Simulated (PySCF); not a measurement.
Question: Give a GFN2-xTB geometry of `CC#CC([SiH3])[SiH3]`.

Answer: 
```xyz
16
C4H10Si2 angstrom
C      3.1648    0.0019    0.3223
C      1.7364   -0.0135    0.0777
C      0.5564   -0.0325   -0.1398
C     -0.8675   -0.0385   -0.3725
Si    -1.6434   -1.5892    0.4314
Si    -1.6116    1.6154    0.2296
H      3.5624   -1.0136    0.3048
H      3.3725    0.4436    1.2973
H      3.6703    0.5907   -0.4439
H     -1.0321   -0.1051   -1.4542
H     -1.0068   -2.7852   -0.1263
H     -3.0765   -1.6091    0.1262
H     -1.4362   -1.5553    1.8797
H     -3.0429    1.6269   -0.0844
H     -0.9495    2.7238   -0.4632
H     -1.4038    1.7486    1.6714
```

Any rigid rotation of these coordinates is as good. Atoms count from 1 in this order. Si5 (SiH3 silicon) is tetrahedral (angles from 108.7° to 110.2°). The C–C distances run from 1.200 Å (C2≡C3, drawn triple) to 1.449 Å (C1–C2, drawn single), a spread of 0.249 Å.

Bonds between heavy atoms (Å): C1–C2 1.449, C2≡C3 1.200, C3–C4 1.443, C4–Si5 1.911, C4–Si6 1.911.

Computed geometry: GFN2-xTB, gas phase.

GFN2-xTB frequencies: not computed here.

The PBE0/pcSseg-1 NMR shielding run behind this (16 atoms in its input) took 18 s (wall time) on one thread (processor not recorded).
